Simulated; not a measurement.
H6N2Sn (`[NH2][SnH2][NH2]`). Charge 0, multiplicity 1. Sn takes the def2 core potential.

```xyz
9

N     0.2185    0.9761   -1.3504
Sn   -0.1027   -0.6353   -0.1731
N    -0.0283    0.1918    1.6699
H     0.0560    0.8164   -2.3358
H     1.1403    1.3792   -1.2447
H     1.1154   -1.8415   -0.1726
H    -1.6186   -1.2600   -0.6741
H    -0.7770    0.8478    1.8505
H    -0.0036   -0.4745    2.4304
```

Question: List the harmonic frequencies (cm⁻¹, unscaled) at PBE0-D4/def2-TZVP. (Best estimate.)

Answer: Computed: 131, 141, 243, 425, 473, 528, 560, 611, 632, 639, 713, 854, 868, 1564, 1566, 1913, 1916, 3549, 3549, 3646, 3647.

Question: Is this a minimum?

Answer: Yes, all 21 modes are real.

Question: Give the ideal-gas thermochemistry at 298.15 K and 1 bar (rigid rotor, harmonic oscillator; point group C2, symmetry number 2).

Answer: Zero-point energy 168.5 kJ/mol; H(298) − E = 187.4 kJ/mol; entropy 320.3 J/(mol·K), of which translation 171.6, rotation 98.2, vibration 50.5; G(298) − E = 91.9 kJ/mol.

Question: And at 400, 500, 600, 800 and 1000 K?

Answer: 
```tsv
T (K)	H − E (kJ/mol)	S (J/mol/K)	G − E (kJ/mol)
400	198.3	351.7	57.6
500	210.5	378.8	21.1
600	223.7	402.8	-18.0
800	252.4	444.0	-102.8
1000	283.6	478.8	-195.2
```

Wall-clock times of runs on this molecule (9 atoms): PBE0-D4/def2-TZVP relaxation, 6.5 s; PBE0-D4/def2-TZVP vibrational analysis, 24 s. They ran on 4 threads of AMD EPYC 9R45. The hosts were shared, so the times are rough. The program was a development build.
